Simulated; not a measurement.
Reactions of `Cl[SiH2]C[SiH2]Cl`.

Computed with an electronic-structure code on PBE0-D4/def2-TZVP structures; ΔE is electronic, products minus reactants. CBS: MP2 limit from def2 TZ/QZ plus the TZ coupled-cluster correction, frozen cores. This one scheme is used for every species. Functionals use def2-TZVPP. B3LYP here is the variant with VWN-RPA as its local correlation; programs differ in this. For Ge outer-core shells are correlated without core-valence functions, which leaves a few kJ/mol of doubt a bond. Scalar relativity is left out up to krypton. One conformer a species, not always the lowest.

```tsv
reaction	B3LYP-D4 (eV)
`Cl[SiH2]C[SiH2]Cl` + `N[SiH2]F` → `F[SiH2]N[SiH2]Cl` + `C[SiH2]Cl`	-0.63
`Cl[SiH2]C[SiH2]Cl` + `CN[SiH2]O` → `CN([SiH2]O)[SiH2]Cl` + `C[SiH2]Cl`	-0.64
`Cl[SiH2]C[SiH2]Cl` + `O[SiH](Cl)Cl` → `Cl[SiH2]O[SiH](Cl)Cl` + `C[SiH2]Cl`	-1.17
`Cl[SiH2]C[SiH2]Cl` + acetic acid → `CC(=O)O[SiH2]Cl` + `C[SiH2]Cl`	-0.84
`Cl[SiH2]C[SiH2]Cl` + `CC=N` → `C/C=N\[SiH2]Cl` + `C[SiH2]Cl`	-0.50
`Cl[SiH2]C[SiH2]Cl` + `C[NH][GeH2][Cl]` → `C[N]([SiH2]Cl)[GeH2][Cl]` + `C[SiH2]Cl`	-0.66
`Cl[SiH2]C[SiH2]Cl` + `O=COC[SiH3]` → `O=COC[SiH2]Cl` + `[SiH3]C[SiH2]Cl`	0.01
`Cl[SiH2]C[SiH2]Cl` + `BN[SiH2][SiH3]` → `[SiH3][SiH2]N[SiH2]Cl` + `BC[SiH2]Cl`	0.62
```

Q: Give the CCSD(T)/CBS values in the same order. (Estimate.)

A: the program gave: -0.61, -0.61, -1.12, -0.84, -0.40, -0.65, 0.01, 0.61 eV.

Largest T1 diagnostic: 0.015, for `O=COC[SiH3]`.

Wall-clock times of runs on species here: PBE0-D4/def2-TZVP vibrational analysis (14 runs), 29 s to 6.3 min each. They ran on 2 to 4 threads of various Arm Neoverse and Intel Xeon processors (where recorded), plus one NVIDIA H100 GPU for one of the runs. Some shared hosts and GPUs; development build.
